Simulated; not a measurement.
PBE exchange is replaced step by step with exact exchange (0 % is PBE, 25 % PBE0; no dispersion term), basis def2-TZVP. System: TiF3 (the lowest doublet isomer of a short search). Charge 0, multiplicity 2. Geometry: PBE0-D4/def2-TZVP, each spin state at its own.

Geometry of the doublet:

```xyz
4

Ti    0.002    0.004    0.002
F     1.324   -0.119   -1.168
F     0.073   -0.910    1.516
F    -1.399    1.025   -0.350
```

In the quartet, F2 and F4 lie 1.97 Å apart (atoms count from 1), so these atoms are partly bonded to each other. The structure comes from a short search, and lower isomers may exist.

HOMO and LUMO are taken over both spins.

```tsv
exact exchange (%)	HOMO (eV)	LUMO (eV)	gap (eV)	⟨S²⟩	quartet − doublet (kJ/mol)
0	-5.30	-3.96	1.35	0.752	526.9
10	-6.07	-3.41	2.65	0.752	522.8
15	-6.46	-3.14	3.33	0.752	521.1
25	-7.29	-2.57	4.71	0.752	518.5
35	-8.14	-2.05	6.09	0.753	517.0
50	-9.46	-1.44	8.02	0.753	516.8
```

Problem. Fit a straight line to the column «quartet − doublet (kJ/mol)» against the share of exact exchange and predict its value at 5 %.

Solution. With x = exact exchange (%) and y = quartet − doublet (kJ/mol): mean x = 22.5, mean y = 520.5; Σ(x − x̄)(y − ȳ) = -327.8, Σ(x − x̄)² = 1638; slope b = -0.2001, intercept a = ȳ − b·x̄ = 525. The residuals of the fitted rows reach 1.9. At x = 5 the line gives 525 + (-0.2001 × 5) = 524.0; the run gave 524.7, 0.7 more than the line.

Time and hardware: 14 timed runs behind this (inputs of 4 atoms) took 2.1 to 12 s of wall time each (median 7.5 s), on 2 threads of Intel Xeon Platinum 8488C. Launch command: `dft run in.yaml --threads 2 --pin off --events-out ev --progress --plain --max-ram 4352MiB`. The hosts were shared, so the times are rough. The program was a development build.
